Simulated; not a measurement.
Coupled-cluster diagnostics for CoF2 (the lowest doublet isomer of a short search).

Geometry of the doublet (PBE-D4/def2-TZVP):

```xyz
3

Co    0.0000    0.0000    0.0000
F    -1.4994    0.3032   -0.7825
F     1.4994   -0.3031    0.7825
```

Correlated methods freeze 7 core orbitals; core or outer-core shells of Co are correlated, in sets that lack core-valence functions. In CCSD on the charge 0 sextet the largest single amplitude is 0.17, so its Hartree–Fock determinant may place the open shell otherwise than the density functionals do. The geometry of the doublet was relaxed on an unsound state (⟨S²⟩ 1.75, where a pure state has 0.75). At PBE0-D4/def2-TZVP a triplet of charge 1 lies 1.99 eV below the restricted singlet at the same geometry. That triplet is doubtful there (⟨S²⟩ 3.01, where a pure state has 2.00). At PBE0-D4/def2-TZVPD a triplet of charge -1 lies 2.48 eV below the restricted singlet at the same geometry. The structure comes from a short search, and lower isomers may exist.

Geometry of the charge 0 quartet (PBE-D4/def2-TZVP):

```xyz
3

Co    0.000    0.000    0.000
F     1.340    1.090    0.124
F    -1.340   -1.090   -0.124
```

Geometry of the charge 0 sextet (PBE-D4/def2-TZVP):

```xyz
3

Co    0.5195   -0.4192   -0.2903
F     0.7089    1.0592    0.6521
F    -1.2285   -0.6400   -0.3618
```

Q: Estimate the CCSD(T) correlation energy, the shares of MP2 and (T), T1 and the reference's ⟨S²⟩ for: charge 0, doublet, own geometry in def2-TZVPP; charge 0, doublet, own geometry in def2-TZVPD; charge 0, quartet, own geometry in def2-TZVPP; charge 0, sextet, own geometry in def2-TZVPP; charge 1, singlet, vertical in def2-TZVPP; charge -1, singlet, vertical in def2-TZVPD; and the rough time on 4 threads of Arm Neoverse V2 on a shared host.

A: 
```csv
state,basis,correlation (eV),MP2 share (%),(T) share (%),T1,⟨S²⟩ (pure),wall time,remarks
"charge 0, doublet, own geometry",def2-TZVPP,-30.904,97.7,3.3,0.031,1.76 (0.75),26 s,"flagged by the program, spin-contaminated (⟨S²⟩ 1.76)"
"charge 0, doublet, own geometry",def2-TZVPD,-27.817,97.6,3.5,0.028,1.76 (0.75),29 s,"flagged by the program, spin-contaminated (⟨S²⟩ 1.76)"
"charge 0, quartet, own geometry",def2-TZVPP,-30.272,99.0,2.6,0.034,3.76 (3.75),64 s,–
"charge 0, sextet, own geometry",def2-TZVPP,-29.783,96.0,3.4,0.044,8.76 (8.75),14 s,–
"charge 1, singlet, vertical",def2-TZVPP,-33.013,93.2,6.0,0.085,0.00 (0.00),33 s,"large T1 (0.085), restricted SCF unstable"
"charge -1, singlet, vertical",def2-TZVPD,-30.959,101.8,3.9,0.027,0.00 (0.00),1.9 min,restricted SCF unstable
```
Customary marks for T1 are 0.02 (closed shells), 0.045 (open shells) and about 0.05 (3d metals). T1 exceeds 0.02 in 6 of 6 rows and 0.045 in 1; the higher it lies, the less the single-reference result can be trusted.
